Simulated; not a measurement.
GaMe2(tBu) (C₆H₁₅Ga). Total charge 0; singlet. Geometry PBE-D4/def2-SVP, basis def2-TZVP.

```
run  HOMO (eV)  LUMO (eV)
  A      -5.40      -1.43
  B      -9.09       1.51
  C      -5.59      -1.18
  D      -6.51      -0.60
  E      -6.34      -0.90
```

LC-ωPBE has ω = 0.4 bohr⁻¹. B3LYP takes the VWN-RPA correlation. Another isomer (singlet) lies 0.11 eV lower at PBE0-D4/def2-TZVP; other spin states weren't run for this one.

Task: The runs used B3LYP, LC-ωPBE, PBE, PBE0, r2SCAN. Estimate which is which.

Result: A PBE (0 % exact exchange); B LC-ωPBE (range-separated); C r2SCAN (0 % exact exchange); D PBE0 (25 % exact exchange); E B3LYP (20 % exact exchange). Exact exchange lowers occupied and raises empty levels; among semilocal functionals meta-GGAs tend to open the gap a little, and such runs are hard to tell apart. The gap grows from 3.97 eV (PBE) to 10.60 eV (LC-ωPBE).

Cost: 5 timed runs behind this (inputs of 22 atoms) needed 6 to 12 s of wall time each (median 9 s), on 4 threads of Arm Neoverse V2. The hosts were shared, so the times are rough. The program was a development build.
